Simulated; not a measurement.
Counterpoise correction, worked out

The pair of Cl⁻ (SMILES [Cl-], atom 1) and CH₃NO (SMILES NC=O, atoms 2–7), both closed shells, in one local arrangement (a lower one may exist), relaxed at PBE0-D4/def2-TZVPD:

```tsv
atom	x (Å)	y (Å)	z (Å)
Cl1	0.0282	0.3487	-3.1285
N2	-0.1958	0.2257	-0.0592
C3	0.2082	-0.3617	1.0651
O4	1.0102	-1.2705	1.1844
H5	0.1027	0.0110	-1.0311
H6	-0.8691	0.9684	0.0062
H7	-0.2844	0.0783	1.9630
```

Program: an electronic-structure code. Basis: def2-TZVPPD. Cores are frozen in the correlated methods.

MP2 total energies in eV:

| system | geometry | basis functions | energy |
| --- | --- | --- | --- |
| pair | pair | all | -17127.19115 |
| Cl⁻ | as in the pair | all (partner as ghosts) | -12510.97955 |
| CH₃NO | as in the pair | all (partner as ghosts) | -4615.39268 |
| Cl⁻ | as in the pair | its own | -12510.93813 |
| CH₃NO | as in the pair | its own | -4615.38753 |
| Cl⁻ | free (PBE0-D4 minimum) | its own | -12510.93813 |
| CH₃NO | free (PBE0-D4 minimum) | its own | -4615.47761 |

(1) Work out the interaction energy with and without the counterpoise correction, the superposition error, and the binding energy from the relaxed fragments.

No T1 diagnostic of these runs exceeds 0.017.

## Answers

(1) Without correction: -17127.19115 − (-12510.93813) − (-4615.38753) = -0.86549 eV.
With correction (each fragment in the whole basis): -17127.19115 − (-12510.97955) − (-4615.39268) = -0.81892 eV = -18.88 kcal/mol.
The superposition error is the difference, 0.04657 eV, 5 % of the uncorrected value: each fragment borrows its partner's functions.
Deformation from the free shapes: 0.00000 eV for Cl⁻ and 0.09008 eV for CH₃NO.
Binding energy from relaxed fragments: -0.81892 + 0.00000 + 0.09008 = -0.72884 eV = -16.81 kcal/mol (electronic, without zero-point energy; negative means bound). For comparison, the corrected interaction energy by CCSD(T) at an estimated basis limit (MP2 extrapolated from triple and quadruple zeta, plus CCSD(T) − MP2 in triple zeta) is -0.843 eV.

For scale, one of the runs: CCSD(T)/def2-TZVPPD, 216 basis functions, launched by `dft run in.yaml --threads 4 --pin off --events-out ev --progress --plain --max-ram 9574MiB`. Time: 58 s of wall clock on 4 CPU threads of an Arm Neoverse V1; the host was shared. Peak host memory: 3.3 GiB.
